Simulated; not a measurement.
V(OPh)Cl3 (C6H5Cl3OV), relaxed as a doublet with UKS PBE-D4/def2-SVP, starting from the GFN2-xTB geometry. Force threshold 0.03 eV/Å.

Start:

```xyz
16

V    -0.1619    0.6552   -2.9577
O     0.1711    0.3699   -1.4383
C     0.2101    0.0808   -0.1615
C     1.4115    0.0860    0.5564
C     1.4034   -0.2295    1.9012
C     0.2141   -0.5490    2.5382
C    -0.9788   -0.5542    1.8285
C    -0.9920   -0.2425    0.4845
H     2.3284    0.3381    0.0388
H     2.3299   -0.2266    2.4551
H     0.2164   -0.7950    3.5890
H    -1.9029   -0.8039    2.3274
H    -1.9023   -0.2363   -0.1033
Cl   -1.8044    2.0026   -2.8391
Cl   -1.2456   -1.0879   -3.5283
Cl    0.7030    1.1924   -4.6910
```

| step | energy (eV) | largest force component (eV/Å) | SCF passes |
| --- | --- | --- | --- |
| 1 | -71558.9647 | 5.262 | 57 |
| 2 | -71559.8935 | 2.824 | 34 |
| 3 | -71560.0890 | 0.881 | 39 |
| 4 | -71560.1509 | 1.206 | 41 |
| 5 | -71560.1881 | 0.333 | 34 |
| 6 | -71560.2078 | 0.143 | 34 |
| 7 | -71560.2312 | 0.227 | 39 |
| 8 | -71560.2352 | 0.186 | 33 |
| 9 | -71560.2390 | 0.058 | 34 |
| 10 | -71560.2394 | 0.013 | 30 |

Force components are those of the run's own axes.

End:

```xyz
16

V    -0.441    0.608   -2.970
O     0.538    0.449   -1.523
C     0.375    0.118   -0.217
C     1.527    0.095    0.599
C     1.403   -0.241    1.951
C     0.143   -0.551    2.493
C    -0.999   -0.525    1.674
C    -0.894   -0.192    0.318
H     2.499    0.341    0.148
H     2.298   -0.261    2.590
H     0.050   -0.814    3.557
H    -1.986   -0.768    2.095
H    -1.779   -0.168   -0.333
Cl   -1.983    2.034   -2.442
Cl   -1.386   -1.326   -3.199
Cl    0.635    1.201   -4.741
```

By distances, no bond broke or formed. The bond that changes most is V1–O2, from 1.58 to 1.75 Å (atoms count from 1).

No frequencies were taken in this run, so the end may be a saddle point.

Run time 49 s (6 threads of Intel Xeon on a shared host).
